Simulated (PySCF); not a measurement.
## Gd(NC)3 at several levels of theory

Computed with PySCF 2.14.0 (density fitting, no spin-orbit coupling) at the geometry relaxed with PBE0:

```xyz
7
Gd(NC)3 (singlet in the valence; each metal's 4f electrons, 7 of them, lie in its core potential, out of spins and levels)
Gd    0.0000    0.0000    0.0000
N     2.2238    0.0000    0.0000
C     3.4108    0.0000    0.0000
N    -1.1119    1.9258    0.0000
C    -1.7054    2.9538    0.0000
N    -1.1119   -1.9258    0.0000
C    -1.7054   -2.9538    0.0000
```

```csv
level,basis,state,HOMO (eV),gap (eV),charge on Gd1 (e),population of f-type functions on Gd1 (polarisation alone where 4f lies in the core),dipole about the centre of mass (D),largest force component (eV/Å)
PBE0,"Gd lcecp-1-SVP with ECP53, N def2-SVP, C def2-SVP",singlet,-8.74,5.23,1.40,0.06,0.00,0.00
revPBE,the same,singlet,-7.09,2.86,1.24,0.06,0.00,1.61
PBE0,"Gd lcecp-1-TZVP with ECP53, N def2-TZVP, C def2-TZVP",singlet,-8.88,5.37,1.81,0.06,0.00,0.93
```

In the lcecp rows the 4f levels are missing from HOMO and gap, and the state counts the valence alone.

Charges are Mulliken's, which hang on the basis. The relaxation used the grid (50, 194), these runs (75, 302) or, all-electron (x2c bases, spin-free X2C Hamiltonian), (99, 590).

(1) What does M06-L with Gd lcecp-1-SVP with ECP53, N def2-SVP, C def2-SVP give here?

A frequency check found unstable modes (1, the lowest at -15 cm⁻¹), so the relaxed geometry is a saddle point, or these are noise. An lcecp potential fixes the number of 4f electrons, so in runs with it no electron can move into or out of that shell.

Answers

(1) state singlet, HOMO (eV) -7.39, gap (eV) 3.93, charge on Gd1 (e) 1.54, population of f-type functions on Gd1 (polarisation alone where 4f lies in the core) 0.05, dipole about the centre of mass (D) 0.00, largest force component (eV/Å) 0.40. Time: 9.7 s on 2 threads of Arm Neoverse V2, with other jobs on the host, from an already converged density.
